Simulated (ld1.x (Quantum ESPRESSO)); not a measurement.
# Building the PAW potential for terbium (PBE, scalar-relativistic).

```
Element                 : Tb (Z = 65)
Generator               : ld1.x (Quantum ESPRESSO) 7.5
Type                    : PAW
Functional              : PBE
Relativity              : scalar-relativistic
Frozen core             : [Kr] 4d10 5s2
Valence charge          : 17
Reference configuration : 4f9 5p6 5d0 6s1.5 6p0.5
Partial waves           : 6s (bound): rcut 2.65, rcutus 3.20 bohr; 6s channel at 2.45 Ry: rcut 2.65, rcutus 3.20 bohr; 5p (bound): rcut 2.45, rcutus 3.25 bohr; 6p (bound): rcut 2.45, rcutus 3.25 bohr; 5d (bound, empty): rcut 3.20, rcutus 3.40 bohr; 5d channel at 3.55 Ry: rcut 3.20, rcutus 3.40 bohr; 4f (bound): rcut 1.35, rcutus 1.45 bohr; 4f channel at 3.8 Ry: rcut 1.35, rcutus 1.45 bohr
Local potential         : all-electron potential smoothed inside 2.75 bohr (lloc = -1)
Core correction         : Bessel-smoothed model core inside 1.40 bohr
Augmentation charge     : BESSEL, radius 1.10 bohr
```

Task: Does this generation succeed?

Result: No. ld1.x (Quantum ESPRESSO) 7.5 stopped with "new_paw_hamiltonian: negative rho": the pseudo-density turned negative during the self-consistent test, most likely because a state had been found with a wrong node count and its wave set to zero before. Before that it printed "Warning: n=1, l=0 expected 0 nodes, found 1".

Time and hardware: the calculation behind this lasted 0.61 s of wall time on one thread (processor not recorded).
